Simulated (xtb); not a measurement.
C4H10Zn (SMILES C[CH2][Zn][CH2]C), singlet, at a GFN2-xTB geometry (such geometries of metal compounds can be far from the true shape), atoms displaced at random by about 0.1 Å a coordinate. Base run: GFN2-xTB (xtb).

xtb was given this input:
```
$ xtb mol.xyz --gfn 2 --opt --json

# file mol.xyz
15

Zn    -0.28269854     0.06923271     0.65582346
C      1.49154027    -1.17862681     0.94341176
C      1.75192515    -1.63153245    -0.37119801
H      1.24097257    -2.14741158     1.35010742
H      2.02450521    -0.72527140     1.69689603
H      2.38352728    -0.70520880    -0.97314171
H      1.07707242    -2.26308914    -1.07700108
H      2.64706303    -2.07171923    -0.38484464
C     -1.49588210     1.16553642    -0.63529082
C     -0.68654881     1.39123025    -1.95780004
H     -1.63204422     2.24095815    -0.30946428
H     -2.47966732     0.72504934    -0.58369150
H     -0.65100034     0.45499764    -2.30469272
H      0.24494001     1.93339818    -1.77808326
H     -1.24197894     2.06321316    -2.76659776
```

Variants of this job, named by their change:

```json
[
 {"change": "base", "ΔE vs base (kcal/mol)": "0.000", "optimiser steps": "9"},
 {"change": "opt level = vtight", "ΔE vs base (kcal/mol)": "0.000", "optimiser steps": "12"},
 {"change": "engine = inertial", "ΔE vs base (kcal/mol)": "0.011", "optimiser steps": "-"},
 {"change": "opt level = lax", "ΔE vs base (kcal/mol)": "0.001", "optimiser steps": "8"},
 {"change": "opt level = loose", "ΔE vs base (kcal/mol)": "0.001", "optimiser steps": "8"},
 {"change": "opt level = tight", "ΔE vs base (kcal/mol)": "0.000", "optimiser steps": "10"},
 {"change": "alpb = dmso", "ΔE vs base (kcal/mol)": "-6.42", "optimiser steps": "9"},
 {"change": "opt level = sloppy", "ΔE vs base (kcal/mol)": "0.006", "optimiser steps": "7"},
 {"change": "opt level = extreme", "ΔE vs base (kcal/mol)": "-0.001", "optimiser steps": "22"},
 {"change": "alpb = thf", "ΔE vs base (kcal/mol)": "-6.38", "optimiser steps": "9"}
]
```
